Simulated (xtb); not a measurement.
Al₂F₆, singlet, at a GFN2-xTB geometry (such geometries of metal compounds can be far from the true shape). Base run: GFN0-xTB (xtb).

Geometry (Å):
```xyz
8

Al     1.3537     0.0053     0.0074
Al    -1.3537    -0.0053    -0.0074
F     -0.0046     1.1738     0.0126
F      2.0290    -0.0079     1.4822
F      2.0450     0.0237    -1.4598
F      0.0046    -1.1738    -0.0126
F     -2.0450    -0.0237     1.4598
F     -2.0290     0.0079    -1.4822
```
All else is at xtb's defaults.
Base energy -26.16809 Eh.

The base run was repeated with changes; each row names its change, and settings that it needs were set with it.

```tsv
change	ΔE vs base (mEh)	HOMO-LUMO gap (eV)
base	0.000	6.65
acc = 30	0.000	6.65
acc = 1000	0.000	6.65
etemp = 1000	0.000	6.65
acc = 0.0001	0.000	6.65
```
